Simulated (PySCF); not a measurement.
C₂H₆AlCl, charge +2, singlet, geometry from GFN2-xTB of the parent state (such geometries of metal compounds can be far from the true shape) (a state made from the parent by changing its charge); DF-CAMB3LYP/cc-pVDZ run with PySCF.

The PySCF input:
```python
from pyscf import gto, scf, dft

mol = gto.Mole()
mol.atom = '''
    Al    0.19336810   -0.22362314    0.20469739
    C     2.04881583   -0.63261564   -0.39867224
    H     2.55571720   -1.37044326    0.22610362
    H     2.67493413    0.26590339   -0.40733043
    H     2.05971573   -1.01409035   -1.42528396
    C    -0.68671713   -0.95115699    1.83877495
    H    -1.53792036   -1.59181966    1.58505454
    H    -1.09258753   -0.14857686    2.46389001
    H    -0.01687042   -1.54313835    2.46532995
    Cl   -0.90172744    1.04775891   -0.95349682
'''
mol.basis = 'cc-pvdz'
mol.charge = 2
mol.verbose = 5
mol.build()

mf = dft.RKS(mol)
mf.xc = 'camb3lyp'
mf = mf.density_fit(auxbasis='def2-universal-jkfit')
mf.kernel()
mf.analyze()
```

It wrote (shortened):

```
PySCF version 2.14.0

[INPUT] verbose = 5
[INPUT] max_memory = 4000
[INPUT] num. atoms = 10
[INPUT] num. electrons = 46
[INPUT] charge = 2
[INPUT] spin (= nelec alpha-beta = 2S) = 0
[INPUT] symmetry False subgroup None
[INPUT] Mole.unit = angstrom
[INPUT] Symbol           X                Y                Z      unit          X                Y                Z       unit  Magmom
[...]
[INPUT] ---------------- BASIS SET ----------------
[INPUT] l, kappa, [nprim/nctr], expnt,             c_1 c_2 ...
[INPUT] Al
[...]
                                9617              0.00225064 -0.000581791 0.000134208
                                2189              0.0116459 -0.00308113 0.000712442
                                620.5             0.0467377 -0.0123112 0.0028433
                                202.7             0.146299 -0.0419781 0.00976842
                                73.15             0.330283 -0.103371 0.024185
                                28.55             0.415861 -0.196308 0.0474993
                                11.77             0.189253 -0.0830002 0.0203621
                                3.3               0.0115889 0.54104 -0.158788
                                1.173             -0.00128385 0.578796 -0.311694
                                0.1752            0.000425883 0.0288147 0.620147
[...]
                                60.89             0.0306815 -0.00545796
                                19.14             0.129149 -0.0245371
                                6.881             0.320831 -0.0582138
                                2.574             0.453815 -0.0983756
                                0.9572            0.275066 -0.0260064
                                0.2099            0.0190807 0.46402
[...]
[INPUT] Cl
[...]
                                19170             0.00187095 -0.000521836 0.000158298
                                4363              0.00970827 -0.00276513 0.000833639
                                1236              0.0393153 -0.0111537 0.0033988
                                403.6             0.125932 -0.0385919 0.0116738
                                145.7             0.299341 -0.0994848 0.0309622
                                56.81             0.421886 -0.201392 0.0629533
                                23.23             0.237201 -0.130313 0.0460257
                                6.644             0.0191531 0.509443 -0.219312
                                2.575             -0.00334792 0.610725 -0.408773
                                0.5371            0.000929883 0.0421549 0.638465
[...]
                                98.33             0.0398332 -0.0107796
                                31.04             0.164655 -0.0470075
                                11.19             0.387322 -0.11103
                                4.249             0.457072 -0.153275
                                1.624             0.151636 0.0894609
                                0.5322            0.00181615 0.579444
[...]
[INPUT] H
[...]
                                1.962             0.137977
                                0.4446            0.478148
[...]
[INPUT] C
[...]
                                1000              0.005329 -0.001154
                                228               0.027077 -0.005725
                                64.71             0.101718 -0.023312
                                21.06             0.27474 -0.063955
                                7.495             0.448564 -0.149981
                                2.797             0.285074 -0.127262
                                0.5215            0.015204 0.544529
[...]
                                2.002             0.20948
                                0.5456            0.508557
[...]
nuclear repulsion = 190.267162115608
number of shells = 38
number of NR pGTOs = 176
number of NR cGTOs = 94
basis = cc-pvdz
ecp = {}

******** <class 'pyscf.df.df_jk.DFRKS'> ********
method = DFRKS
[...]
converged SCF energy = -781.511147420001
Total Energy =                        -781.511147420000611
[...]
2 H 1s           0.00106  -0.03025  -0.01188   0.05411
2 H 2s          -0.00372   0.04169   0.02013  -0.04068
2 H 2px          0.01447   0.12578   0.06789  -0.28233
2 H 2py          0.01569  -0.20414  -0.02423   0.40332
2 H 2pz          0.04638   0.13349   0.07761  -0.34188
3 H 1s           0.02327   0.00974   0.04962  -0.00790
3 H 2s          -0.02983  -0.00374  -0.04043   0.02100
3 H 2px         -0.12732  -0.08075  -0.31205   0.03989
3 H 2py         -0.17143  -0.10154  -0.44177   0.00711
3 H 2pz          0.04011  -0.05671   0.01377   0.03420
4 H 1s          -0.04916   0.04617  -0.01931  -0.00438
4 H 2s           0.04370  -0.03700   0.01888   0.01762
4 H 2px          0.01155  -0.00353   0.02411   0.00906
4 H 2py         -0.18135   0.20287  -0.02133  -0.03981
4 H 2pz         -0.51696   0.46831  -0.18845   0.02375
5 C 1s           0.00069   0.00072   0.00049  -0.00105
5 C 2s          -0.02057  -0.01944  -0.01347   0.03070
5 C 3s           0.00399   0.01387   0.00847  -0.00993
5 C 2px          0.00353   0.04119   0.03625   0.03560
5 C 2py         -0.04655  -0.03844   0.03491  -0.02704
5 C 2pz         -0.03111  -0.00631   0.02712   0.03024
5 C 3px          0.00641   0.03223   0.02772   0.01861
5 C 3py         -0.01604  -0.01580   0.02432  -0.02584
5 C 3pz         -0.02239  -0.01976   0.00502   0.03582
5 C 3dxy         0.23529  -0.02271  -0.32790  -0.21083
5 C 3dyz        -0.19476  -0.30964  -0.02339  -0.18965
5 C 3dz^2       -0.04414   0.04093   0.13222   0.00518
5 C 3dxz         0.15464   0.17563  -0.09449   0.20819
5 C 3dx2-y2      0.13162   0.07445  -0.10476   0.01269
6 H 1s          -0.02174   0.01149   0.05018   0.00729
6 H 2s           0.02850  -0.00534  -0.04107  -0.02035
6 H 2px         -0.17766   0.07882   0.43076  -0.00552
6 H 2py         -0.08923   0.12976   0.31328   0.04954
6 H 2pz         -0.02699   0.04546   0.11894  -0.00941
7 H 1s           0.05033   0.04460  -0.02047   0.00451
7 H 2s          -0.04463  -0.03560   0.01979  -0.01795
7 H 2px          0.21720   0.15794  -0.12041  -0.03603
7 H 2py         -0.40706  -0.36288   0.13021   0.01237
7 H 2pz         -0.31970  -0.29546   0.10116  -0.02569
8 H 1s          -0.00274  -0.03031  -0.01232  -0.05391
8 H 2s           0.00571   0.04177   0.02024   0.04023
8 H 2px         -0.00310   0.16589   0.04130   0.36386
8 H 2py          0.03693  -0.12852  -0.09817  -0.32504
8 H 2pz          0.02676   0.17695   0.03580   0.34560
9 Cl 1s         -0.00000  -0.00001  -0.00000   0.00000
9 Cl 2s          0.00000   0.00024   0.00015  -0.00000
9 Cl 3s         -0.00009  -0.00181  -0.00065   0.00001
9 Cl 4s         -0.00015   0.01818   0.01270  -0.00011
9 Cl 2px        -0.00003   0.00002   0.00001   0.00001
9 Cl 2py        -0.00003  -0.00002  -0.00001   0.00000
9 Cl 2pz         0.00001   0.00002   0.00001  -0.00001
9 Cl 3px        -0.00086  -0.00040  -0.00013   0.00027
9 Cl 3py        -0.00091   0.00049   0.00016   0.00008
9 Cl 3pz        -0.00026  -0.00043  -0.00014  -0.00016
9 Cl 4px        -0.01145   0.00961   0.00474   0.00143
9 Cl 4py        -0.01003  -0.01097  -0.00560   0.00056
9 Cl 4pz         0.00055   0.00997   0.00510  -0.00091
9 Cl 3dxy        0.00052  -0.00534  -0.00494   0.00528
9 Cl 3dyz       -0.00237  -0.01003  -0.00449  -0.00530
9 Cl 3dz^2      -0.00052  -0.00017   0.00161   0.00739
9 Cl 3dxz       -0.00316  -0.00237  -0.00114  -0.00117
9 Cl 3dx2-y2    -0.00523   0.00510   0.00177  -0.00566
 ** Mulliken pop on meta-lowdin orthogonal AOs  **
 ** Mulliken pop  **
 ** Mulliken atomic charges  **
charge of    0Al =      0.97483
charge of    1C =     -0.31476
charge of    2H =      0.22911
charge of    3H =      0.23864
charge of    4H =      0.23892
charge of    5C =     -0.31476
charge of    6H =      0.23853
charge of    7H =      0.23900
charge of    8H =      0.22913
charge of    9Cl =      0.24136

WARN: System has nonzero charge 2; the dipole moment is origin-dependent.
Location of origin: [0. 0. 0.]

Dipole moment(X, Y, Z, Debye):  3.17682, -3.69195,  3.35856
```
